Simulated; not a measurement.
Q: These are the eigenvalues of the occupied orbitals of an atom or ion with whole-number occupations (eV). Method: Dirac Kohn-Sham, PBE, spin-unpolarised, spherical densities, finite nucleus; Fermi nuclear charge, rms radius of each element as measured or else 0.836 A^(1/3) + 0.57 fm; computed with a radial shooting solver on a logarithmic mesh with Libxc functionals.

| orbital | eigenvalue |
|---|---|
| 1s1/2 | -95679.61 |
| 2s1/2 | -17337.50 |
| 2p1/2 | -16682.18 |
| 2p3/2 | -14082.49 |
| 3s1/2 | -4235.831 |
| 3p1/2 | -3936.923 |
| 3p3/2 | -3350.889 |
| 3d3/2 | -2860.994 |
| 3d5/2 | -2737.745 |
| 4s1/2 | -1003.838 |
| 4p1/2 | -872.2837 |
| 4p3/2 | -725.9408 |
| 4d3/2 | -511.9101 |
| 4d5/2 | -484.6158 |
| 4f5/2 | -205.7417 |
| 4f7/2 | -199.2477 |
| 5s1/2 | -194.0055 |
| 5p1/2 | -146.9638 |
| 5p3/2 | -117.1681 |
| 5d3/2 | -50.1637 |
| 5d5/2 | -46.2473 |
| 6s1/2 | -27.3380 |
| 6p1/2 | -16.6165 |
| 6p3/2 | -13.3033 |

Which element is it, and in what charge state? The configuration may be excited. Open shells, if any, fill j = l - 1/2 first.

A: Z = 85, astatine, charge +1: At+ in [Hg] 6p4. The list shows which subshells hold electrons but not how many an open one holds; the 1s level, -3516.2 hartree, gives Z - s = 83.9 by -(Z - s)^2/2, which with screening and relativity narrows Z to a few neighbours, and the depths of the outer levels then fix element, charge and occupations together.

Time and hardware: the run behind this took 0.25 s of wall time on one thread (processor not recorded).
